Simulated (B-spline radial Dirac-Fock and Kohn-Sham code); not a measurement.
L3 electron-impact ionisation of neutral atoms, At to Cf

These are calculated numbers from a B-spline atomic structure program; the model is the relativistic binary-encounter-Bethe (RBEB) model with Dirac-Fock orbital kinetic energies; direct ionisation only. It is a semi-empirical estimate, with tabulated edges as binding energies. Cross sections in barn.

```
 Z  element  2 keV  5 keV  10 keV  20 keV  30 keV  200 keV
85       At      –      –       –    72.3     156      217
86       Rn      –      –       –    62.3     142      207
87       Fr      –      –       –    53.3     130      198
88       Ra      –      –       –    45.2     119      190
89       Ac      –      –       –    37.8     109      182
90       Th      –      –       –    31.3    99.1      174
91       Pa      –      –       –    25.5    90.2      167
92        U      –      –       –    20.4    82.1      160
93       Np      –      –       –    15.8    74.6      154
94       Pu      –      –       –    11.8    67.6      147
95       Am      –      –       –    8.32    61.2      141
96       Cm      –      –       –    5.26    55.2      136
97       Bk      –      –       –    2.63    49.7      130
98       Cf      –      –       –   0.395    44.6      125
```
